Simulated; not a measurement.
Cost and result for the atomization energy of `FC[S][GaH2]` (8 atoms, 7 bonds).

Cartesian coordinates in Å:
```
F -1.626 0.079 -1.217
C -0.383 -0.507 -1.195
S -0.025 -1.250 0.412
Ga 0.552 0.539 1.559
H 0.355 0.256 -1.447
H -0.370 -1.310 -1.934
H 0.684 1.863 0.741
H 0.813 0.330 3.081
```

The species carries charge 0 and has multiplicity 1. Correlated methods include outer-core shells of Ga, which these sets cover unevenly. Scalar relativity is left out up to krypton. The structure was optimised at the PBE0-D4/def2-TZVP level. It is one conformer, not always the lowest. Program: an electronic-structure code. All runs use 4 threads of an Arm Neoverse V2 on a shared host. Times are those of one run each, without the atoms' runs, and a repeat can differ threefold. Electronic energies, without spin–orbit coupling; frozen cores. CCSD(T)/CBS adds CCSD(T) − MP2 in def2-TZVPP to the MP2 limit, and its time is that of the two runs behind it. T1 = 0.013. With those shells the extrapolation isn't a true limit. B3LYP takes the VWN-RPA correlation (the form of Gaussian; ORCA's B3LYP/G). HSE06 is the plane-wave form, built on full-range PBE exchange.

CCSD(T)/CBS is a level of theory with its own doubt, some kJ/mol a heavy atom from the limit and from the frozen cores, so smaller differences don't rank the functionals.

```tsv
level	functions	wall time
LDA (SPW92)/def2-TZVPP	208	0.75 s
PBE-D4/def2-TZVPP (with forces)	208	1.6 s
PBE0-D4/def2-TZVPP	208	1.9 s
HSE06-D4/def2-TZVPP	208	2.1 s
CAM-B3LYP-D4/def2-TZVPP	208	2.1 s
B3LYP-D4/def2-TZVPP (with forces)	208	2.8 s
CCSD(T)/def2-SVP	98	2.9 s
B2PLYP/def2-TZVPP	208	3.2 s
ωB97X-V/def2-TZVPP	208	4.6 s
ωB97M-V/def2-TZVPP (with forces)	208	7 s
MP2/def2-QZVPP	393	11 s
CCSD(T)/def2-TZVPP	208	60 s
CCSD(T)/CBS(def2)	–	71 s
```

What atomization energy does each give, and how far from CCSD(T)/CBS? (Best estimate.)

The program gave:
```csv
level,atomization (kcal/mol),difference from CCSD(T)/CBS,per bond
LDA (SPW92)/def2-TZVPP,686.7,94.5,13.5
PBE-D4/def2-TZVPP (with forces),601.7,9.5,1.4
PBE0-D4/def2-TZVPP,590.3,-1.9,-0.3
HSE06-D4/def2-TZVPP,590.7,-1.5,-0.2
CAM-B3LYP-D4/def2-TZVPP,590.4,-1.8,-0.3
B3LYP-D4/def2-TZVPP (with forces),586.0,-6.2,-0.9
CCSD(T)/def2-SVP,554.4,-37.8,-5.4
B2PLYP/def2-TZVPP,581.2,-11.0,-1.6
ωB97X-V/def2-TZVPP,595.0,2.8,0.4
ωB97M-V/def2-TZVPP (with forces),592.0,-0.2,0.0
MP2/def2-QZVPP,595.7,3.5,0.5
CCSD(T)/def2-TZVPP,577.5,-14.7,-2.1
CCSD(T)/CBS(def2),592.2,0.0,0.0
```

In def2-TZVPP, CCSD(T) changes the Hartree–Fock value by +158.4 kcal/mol (the triples alone add +10.0 kcal/mol) and MP2 changes it by +167.9 kcal/mol; breaking electron pairs costs correlation energy, which Hartree–Fock lacks. The D4 term adds +6.6 kcal/mol with B3LYP and +3.4 kcal/mol with PBE0; it sums over pairs of atoms, weighted by their polarisabilities, and B3LYP, whose exchange is more repulsive, gets the larger term. From r2SCAN to r2SCAN0 (25 % exact exchange), in def2-TZVPP and without D4, the atomization energy moves by −11.4 kcal/mol: exact exchange takes away binding that semilocal exchange gives to molecules.
